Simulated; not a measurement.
**ReO3(CN) in a box, plane waves**

DFT PBE, spin-orbit coupling, plane waves, PAW, molecule in a box. The geometry was relaxed with Gaussian bases (B3LYP; Re def2-SVP with ECP60, O def2-SVP, C def2-SVP, N def2-SVP).

```yaml
crystal:
  lattice:
    - [11.81, 0.0, 0.0]
    - [0.0, 13.08, 0.0]
    - [0.0, 0.0, 11.25]
  atoms:
    - { symbol: Re, position: [0.49995089, 0.57212844, 0.48424] }
    - { symbol: O, position: [0.6188696, 0.58544648, 0.4] }
    - { symbol: O, position: [0.49995089, 0.6557974, 0.60025778] }
    - { symbol: O, position: [0.38103302, 0.58544648, 0.4] }
    - { symbol: C, position: [0.49995089, 0.42637844, 0.55329333] }
    - { symbol: "N", position: [0.49995089, 0.3440367, 0.59252533] }
basis:
  ecutwfc: 420
  ecutrho_ratio: 4
kpoints:
  mp_grid: { grid: [1, 1, 1] }
hamiltonian:
  xc: pbe
scf:
  occupations: { method: gaussian, width: 0.01 }
output:
  forces: true
  eigenvalues: true
  populations: true
  write_density: true
  write_potential: true
  elf: true
  volumetric_format: npy
magnetization:
  noncollinear: true
  spin_orbit: true
```

Command:
```sh
dft run input.yaml --threads 2 --pin off --max-ram 5120MiB --backend cpu --events-out ev --progress --plain --runs-dir out
```
It took 15 s on 2 threads of Intel(R) Xeon(R) 6975P-C (Granite Rapids), on a shared host, peak memory 2.2 GiB.

(1) How does the SCF go?

(2) Which levels lie next to the highest filled one (eV, counted from it)?

(3) What forces are left at this geometry, relaxed with Gaussian bases (eV/Å)?

The forces come from the other functional as well as from the basis.

Results:

(1) 
```
SCF iter   1: F=—  HF=-13236.284774 eV  |F-HF|=—  |Δ(HF+E_count)|=         —  Δρ=4.02e-2
preconditioner: auto → Resta (q_TF=auto, 1.467 Å⁻¹)  ε∞=1.2  [insulator: Δε(μ)=5.600 eV  Ē_g=9.168 eV  σ=0.010 eV  W_gap=1.00  n_s
spin=Noncollinear: Resta preconditioning applied to the charge; magnetization (m_x, m_y, m_z) channels mix plain (no charge-respon
SCF iter   2: F=—  HF=-13230.354161 eV  |F-HF|=—  |Δ(HF+E_count)|=    5.93e0  Δρ=2.27e-2
SCF iter   3: F=—  HF=-13228.894177 eV  |F-HF|=—  |Δ(HF+E_count)|=    1.46e0  Δρ=1.01e-2
...
SCF iter   7: F=—  HF=-13228.610812 eV  |F-HF|=—  |Δ(HF+E_count)|=   8.35e-4  Δρ=1.96e-4
SCF iter   8: F=—  HF=-13228.610820 eV  |F-HF|=—  |Δ(HF+E_count)|=   7.26e-6  Δρ=1.31e-4
SCF iter   9: F=—  HF=-13228.610776 eV  |F-HF|=—  |Δ(HF+E_count)|=   4.39e-5  Δρ=5.20e-5
SCF iter  10: F=—  HF=-13228.610628 eV  |F-HF|=—  |Δ(HF+E_count)|=   1.47e-4  Δρ=7.30e-6
SCF iter  11: F=-13228.610629 eV  HF=-13228.610629 eV  |F-HF|=1.82e-8  |Δ(HF+E_count)|=   2.11e-7  Δρ=2.14e-6
```

(2) Filled: -0.79, -0.79, -0.68, -0.68, -0.36, -0.36, -0.23, -0.23, 0.00, 0.00. Empty: 3.67, 3.67, 3.91, 3.91, 5.60, 5.60, 6.48, 6.48.

(3) 
```
Re   0.00 -0.62  0.25
O    0.18  0.06 -0.13
O    0.00  0.17  0.14
O   -0.18  0.06 -0.13
C    0.00  0.71 -0.28
N    0.00 -0.38  0.15
```
